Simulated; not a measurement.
Reactions of C$_{2}$H$_{7}$BFGa (`FBC[CH2][GaH2]`).

Gas-phase electronic energies from the program, PBE0-D4/def2-TZVP geometries. CCSD(T)/CBS is the MP2 limit (def2-TZVPP, def2-QZVPP) plus CCSD(T) − MP2 in def2-TZVPP, frozen cores. This one scheme is used for every species. Functionals use def2-TZVPP. B3LYP here is the variant with VWN-RPA as its local correlation; programs differ in this. For Ga outer-core shells are correlated without core-valence functions, which leaves a few kJ/mol of doubt a bond. Scalar relativity is left out up to krypton. Each species was taken in one conformer, which may not be the lowest.

```csv
reaction,PBE0-D4 (eV),CCSD/CBS(def2) (eV),B3LYP-D4 (eV)
`FBC[CH2][GaH2]` + `[AlH3]` → `FBC[CH2][AlH2]` + `[GaH3]`,-0.05,0.02,-0.04
`FBC[CH2][GaH2]` + SiH₄ → `BF` + `[SiH3]C[CH2][GaH2]`,0.16,0.14,0.16
`FBC[CH2][GaH2]` + `O[SiH3]` → `[SiH3][GaH2]` + `OCCBF`,1.19,1.39,1.26
`FBC[CH2][GaH2]` → `C[BH][Ga]([CH3])[F]`,-0.03,-0.08,-0.09
`FBC[CH2][GaH2]` + `BOCF` → `FBOCF` + `BC[CH2][GaH2]`,-0.01,-0.01,0.01
`FBC[CH2][GaH2]` → `[BH2][GaH][CH2]CF`,2.38,2.37,2.35
`FBC[CH2][GaH2]` + H₂O → `OCCBF` + `[GaH3]`,0.66,0.72,0.59
```

Question: Give the CCSD(T)/CBS values in the same order. (Best estimate.)

Answer: The calculation gave: 0.01, 0.13, 1.40, -0.07, 0.00, 2.37, 0.76 eV.

Largest T1 diagnostic: 0.013, for `BF`.

Wall-clock times of runs on species here (3 to 13 atoms): PBE0-D4/def2-TZVPP single point (16 runs), 0.2 to 4.8 s each; CCSD(T)/def2-TZVPP single point (16 runs), 0.3 s to 6.6 min each. They ran on 2 to 4 threads of various AMD EPYC, Arm Neoverse and Intel Xeon processors (where recorded). Some hosts were shared, so the times are rough. The program was a development build.
